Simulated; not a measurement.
A set of 12 reactions (ligand exchange), with CCSD(T)/CBS values in kJ/mol:

```tsv
reaction	ΔE
`FC[S][AlH2]` + `CC(C)N` → `CC(C)[NH][AlH2]` + `FCS`	25.3
`[OH][SnH]([OH])[OH]` + HBr → `[OH][SnH]([OH])[Br]` + H₂O	-82.3
`N[SiH2]O[SiH](N)F` + HI → `N[SiH2]I` + `N[SiH](O)F`	27.9
`C=[CH][Al]([CH3])[SiH3]` + `[OH][GaH2]` → `[SiH3][O][GaH2]` + `C=[CH][AlH][CH3]`	-91.2
`C=N[BH][AlH][NH2]` + H₂Se → `[NH2][AlH][SeH]` + `BN=C`	-138.4
`[CH3][AlH][SiH2]S` + `O[SiH2][SiH3]` → `[SiH3][SiH2]O[SiH2]S` + `[CH3][AlH2]`	-113.8
`N[Si@@H](Cl)[C@H](O)F` + NH₃ → `N[SiH](N)Cl` + `OCF`	-93.9
`FC[SiH](S)Cl` + H₂S → `S[SiH](S)Cl` + `CF`	-78.6
`F[CH2][AlH][GeH3]` + HCl → `[Cl][AlH][GeH3]` + `CF`	-193.2
`[F][Mg][Cl]` + `O[SiH3]` → `[SiH3][O][Mg][Cl]` + H–F	16.0
`[AlH2][SiH2][SiH2][GaH2]` + `[CH3][AlH][OH]` → `[CH3][AlH][O][SiH2][GaH2]` + `[AlH2][SiH3]`	-70.4
`[SH][Ti]([SH])([Cl])[Cl]` + HCl → `[SH][Ti]([Cl])([Cl])[Cl]` + H₂S	-50.1
```

Calculated with an electronic-structure code (gas phase, PBE0-D4/def2-TZVP geometries, no zero-point term in ΔE). CBS: MP2 limit from def2 TZ/QZ plus the TZ coupled-cluster correction, frozen cores. This one scheme is used for every species. Functionals use def2-TZVPP. B3LYP here is the variant with VWN-RPA as its local correlation; programs differ in this. def2 core potentials past Kr. For Br, Ga, Ge, I, Mg, Se, Sn, Ti outer-core shells are correlated without core-valence functions, which leaves a few kJ/mol of doubt a bond. Scalar relativity is left out up to krypton. One conformer a species, not always the lowest. Close contacts that the SMILES don't draw, and that count in the energies: Al···F 2.00 Å in `FC[S][AlH2]`.

(1) Give the mean, mean absolute and largest difference (level minus CCSD(T)/CBS, kJ/mol) for: PBE-D4, r2SCAN-D4, ωB97M-V, B2PLYP, PBE, r2SCAN, B3LYP, HF/def2-TZVPP, CCSD(T)/def2-TZVPP, HF/def2-QZVPP, MP2/def2-QZVPP, HF/CBS(def2), MP2/CBS(def2), CCSD/CBS(def2). (Estimate.)

The largest T1 diagnostic in the set is 0.027, for `[SH][Ti]([SH])([Cl])[Cl]` (customary mark 0.02).

CCSD(T)/CBS is a level of theory with its own doubt, and the functionals carry their triple-zeta basis error, so these figures describe this set and don't rank the functionals.

Answers

(1) Computed: 
| level | mean | mean absolute | largest |
| --- | --- | --- | --- |
| PBE-D4 | 9.6 | 12.8 | 27.4 |
| r2SCAN-D4 | 2.5 | 3.8 | 9.9 |
| ωB97M-V | 0.4 | 4.0 | 10.3 |
| B2PLYP | -0.9 | 4.2 | 9.6 |
| PBE | 9.4 | 13.4 | 29.9 |
| r2SCAN | 2.4 | 4.0 | 10.7 |
| B3LYP | 0.4 | 5.5 | 14.4 |
| HF/def2-TZVPP | -13.2 | 16.1 | -39.3 |
| CCSD(T)/def2-TZVPP | 1.7 | 2.6 | 7.6 |
| HF/def2-QZVPP | -13.6 | 17.1 | -41.9 |
| MP2/def2-QZVPP | -3.9 | 4.6 | -9.5 |
| HF/CBS(def2) | -13.6 | 17.2 | -42.3 |
| MP2/CBS(def2) | -4.5 | 5.4 | -9.7 |
| CCSD/CBS(def2) | -2.0 | 2.5 | -6.5 |

Wall times of runs on species here (2 to 15 atoms): PBE-D4/def2-TZVPP single point (45 runs), 0.2 to 6.5 s each on 2 to 4 threads, plus one NVIDIA H100 GPU for 2 of the runs; B97M-V/def2-TZVPP single point (38 runs), 0.45 to 18 s each on 2 to 4 threads, plus one NVIDIA H100 GPU for one of the runs; MP2/def2-QZVPP single point (31 runs), 4.3 to 48 s each on 2 to 4 threads, plus one NVIDIA H100 GPU for 3 of the runs; PBE0-D4/def2-TZVP vibrational analysis (38 runs), 0.8 s to 4.3 min each on 2 to 4 threads, plus one NVIDIA H100 GPU for 2 of the runs. They ran on various AMD EPYC and Arm Neoverse processors (where recorded). Some hosts and some GPUs were shared, and the program was a development build.
